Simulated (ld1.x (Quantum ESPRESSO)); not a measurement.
**Pseudopotential generation for Fm (Z = 100): TM, LDA (PZ), scalar-relativistic.**

ld1.x (Quantum ESPRESSO) 7.5 input, shortened:

```
&input
   title='Fm', zed=100., rel=1, dft='PZ', iswitch=3,
   config='[Rn] 5f12 6d1 7s1 7p0'
 /
 &inputp
   pseudotype=2, tm=.true., lloc=-1, rcloc=3.95,
   nlcc=.false.
 /
4
6S  1  0   2.00   0.00  1.55  1.55  0.0
6P  2  1   6.00   0.00  2.25  2.25  0.0
6D  3  2   1.00   0.00  4.20  4.20  0.0
5F  4  3  12.00   0.00  1.25  1.25  0.0
 &test
   configts(1)='5f12 6s2 6p6 6d1 7s1 7p0'
 /
```

Occupied shells without a wave of their own: 7s. They enter only through the test configuration that unscreens the potential.

Does the generator finish with these settings?

Yes, a potential is produced.

Estimate the cutoffs (Ry, on a coarse ladder) from which the occupation-weighted sum of valence levels, in a spherical-Bessel basis at the reference potential, stays within 10 and 1 mRy of its value at 400 Ry.

180 Ry and 260 Ry.

What does a ghost test show?

No extra level below or beside the all-electron valence levels (s, p, d, f tested).

Which valence shell sets the plane-wave cutoff?

5f: its level needs 180 Ry to come within 1 mRy, against 100 Ry for 6s.

Tests: 5f12 6s2 6p6 6d0 7s2 7p0; 5f12 6s2 6p6 6d0 7s1 7p0; 5f12 6s2 6p6 6d0 7s0 7p0; 5f11 6s2 6p6 6d0 7s2 7p0; 5f13 6s2 6p6 6d0 7s0 7p0; 5f12 6s2 6p6 6d0 7s1 7p1; 5f11 6s2 6p6 6d1 7s1 7p0. Which has the largest error in its energy relative to the reference configuration, and how large is it?

5f12 6s2 6p6 6d0 7s0 7p0, with +2126 meV (all-electron minus pseudo) on +16.33 eV.

Time and hardware: the calculation behind this took 3.6 s of wall time on one thread (processor not recorded).
